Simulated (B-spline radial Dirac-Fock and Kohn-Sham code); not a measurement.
# Es²⁺ 3p1/2: cross section and angular parameters

System: Es²⁺, 1s2 2s2 2p6 3s2 3p6 3d10 4s2 4p6 4d10 4f14 5s2 5p6 5d10 5f11 6s2 6p6; threshold 6581.0 eV (orbital energy of the model). Calculated with a B-spline atomic structure program, using Dirac-Hartree-Slater photoionisation with a Latter tail; cross sections with all multipoles, angular parameters from the dipole term and its interference with E2.

Input file task.json (cfg lists n, l and occupation; rrms is the nuclear radius in fm):

```json
{"items": [{
  "Z": 99,
  "q": 2,
  "cfg": [[1, 0, 2], [2, 0, 2], [2, 1, 6], [3, 0, 2], [3, 1, 6], [3, 2, 10], [4, 0, 2], [4, 1, 6], [4, 2, 10], [4, 3, 14], [5, 0, 2], [5, 1, 6], [5, 2, 10], [5, 3, 11], [6, 0, 2], [6, 1, 6]],
  "A": 252,
  "rrms": 5.8505,
  "do": "xps",
  "hv": [200.0, 241.0, 292.0, 296.0, 356.0, 361.0, 369.0, 416.0, 600, 631.0, 747.0, 800, 1020.0, 1100.0, 1240.0, 1430.0, 1850.0, 2000.0, 3540.0, 4000, 4620.0, 4800.0, 5414.7, 7330.0, 7500.0, 8047.8, 8970.0, 9251.7, 12000, 15000]
}]}
```

Command: `python xray2_run.py task.json out`

For linearly polarised light dσ/dΩ = σ/(4π) [1 + β P₂(cos θ) + (δ + γ cos²θ) sin θ cos φ], with θ from the polarisation vector and φ the angle between the beam and the projection of the electron momentum on the plane normal to the polarisation.

| hν (eV) | σ (kb) | β | γ | δ |
| --- | --- | --- | --- | --- |
| 7330 | 12.6 | 1.074 | 0.804 | 0.150 |
| 7500 | 12.2 | 1.143 | 0.773 | 0.118 |
| 8047.8 | 11.2 | 1.290 | 0.601 | 0.057 |
| 8970 | 9.75 | 1.419 | 0.334 | 0.017 |
| 9251.7 | 9.34 | 1.445 | 0.272 | 0.010 |
| 12000 | ? | ? | ? | ? |
| 15000 | 4.21 | 1.584 | 0.138 | -0.003 |

Question: Give the values at 12000 eV.

Answer: σ = 6.25 kb, β = 1.558, γ = 0.033, δ = -0.006.
